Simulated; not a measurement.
```yaml
crystal:
  periodic: [false, false, false]
  atoms:
    - {symbol: Al, position_ang: [2.067654, 1.020778, -0.812032]}
    - {symbol: Al, position_ang: [-0.745405, -0.384895, 0.297367]}
    - {symbol: S, position_ang: [1.267432, -0.984853, -0.056943]}
    - {symbol: S, position_ang: [-2.589680, 0.348970, 0.571597]}
basis:
  gaussian: {orbitals: def2-TZVP}
hamiltonian: {xc: {name: HF}}
correlation: {active_space: {window: {electrons: 3, orbitals: 2}}}
scf: {omitted_lower_state_checks: [starts]}
```

```sh
$ dft run in.yaml --threads 2 --pin off --events-out ev --progress --plain --max-ram 4352MiB
```

Output, abridged:

```
Functional definition: HF
898 factors; integrals over basis functions are off by at most 8.9e-4 eV
mean field evaluation 1: about -34801.9122 eV, gradient 2.3e1 eV
mean field evaluation 2: about -34802.1912 eV, gradient 2.4e1 eV
mean field evaluation 4: about -34804.4070 eV, gradient 2.3e0 eV
mean field evaluation 8: about -34804.4690 eV, gradient 3.1e-1 eV
mean field evaluation 16: about -34804.4700 eV, gradient 3.4e-6 eV
mean field -34804.46995948 eV, -1279.0406796939 hartree, gradient 3.4e-6 eV, S^2 0.000000; 0 other end points of the search recorded, 0 dependent functions left out
reference -34804.46995948 eV, -1279.0406796939 hartree; 29, 29 occupied and 119, 119 virtual orbitals, 898 factors
Error: 3 electrons in 2 orbitals form no window around the highest filled level of the reference
```

Task: What is wrong with this run?

Result: The active space doesn't fit the electrons. The run stopped with an error.

Cost: the run behind this (4 atoms in its input) lasted 0.95 s of wall time on 2 threads of Arm Neoverse V2. The host was shared, so the time is rough. The program was a development build.
